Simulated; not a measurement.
Reactions of CH8O2SSi2, SMILES `CO[SiH2]S[SiH2]O`.

Gas-phase electronic energies from the program, PBE0-D4/def2-TZVP geometries. CBS: MP2 limit from def2 TZ/QZ plus the TZ coupled-cluster correction, frozen cores. This one scheme is used for every species. Elements past krypton have def2 core potentials. For As, Ge, Se, Sn outer-core shells are correlated without core-valence functions, which leaves a few kJ/mol of doubt a bond. Scalar relativity is left out up to krypton. One conformer a species, not always the lowest.

```tsv
reaction	HF/CBS(def2) (kcal/mol)	CCSD(T)/CBS(def2) (kcal/mol)
`CO[SiH2]S[SiH2]O` + `C=C(C)F` → `CO[SiH2]S[SiH3]` + `C/C(F)=C\O`	47.0	47.7
`CO[SiH2]S[SiH2]O` + `C[Se]C` → `CO[SiH2][Se]C` + `CS[SiH2]O`	4.3	6.1
`CO[SiH2]S[SiH2]O` + `C[SiH](Cl)[GeH3]` → `O[SiH2]S[SiH2]Cl` + `CO[SiH](C)[GeH3]`	2.8	4.2
`CO[SiH2]S[SiH2]O` + `CO[SiH2]S` → `CO[SiH2]S[SiH2]OC` + `O[SiH2]S`	0.8	2.1
`CO[SiH2]S[SiH2]O` + `[AsH3]` → `O[SiH2][AsH2]` + `CO[SiH2]S`	12.0	15.1
`CO[SiH2]S[SiH2]O` + `O[B](F)[GeH3]` → `CO[SiH2]B(O)F` + `O[SiH2][S][GeH3]`	5.7	10.5
`CO[SiH2]S[SiH2]O` + `CCN` → `CO[SiH2]CN` + `CS[SiH2]O`	24.2	26.5
`CO[SiH2]S[SiH2]O` + `[SnH4]` → `CO[SiH2][SnH3]` + `O[SiH2]S`	13.3	14.5
`CO[SiH2]S[SiH2]O` + `F[Si](S)(Cl)Cl` → `O[SiH2]S[Si](F)(Cl)Cl` + `CO[SiH2]S`	0.5	2.6
`CO[SiH2]S[SiH2]O` + `CO[SiH](O)F` → `CO[SiH2]O[SiH](O)F` + `CS[SiH2]O`	-26.6	-22.7
```

Largest T1 diagnostic: 0.013, for `[SnH4]`.

Wall times of runs on species here (4 to 17 atoms): PBE0-D4/def2-TZVP relaxation (26 runs), 1.4 s to 2.8 min each on 2 to 8 threads, plus one NVIDIA H100 GPU for 7 of the runs; PBE0-D4/def2-TZVP vibrational analysis (14 runs), 4.7 s to 3.7 min each on 2 to 8 threads, plus one NVIDIA H100 GPU for one of the runs. They ran on various AMD EPYC and Arm Neoverse processors (where recorded). Some hosts and some GPUs were shared, and the program was a development build.
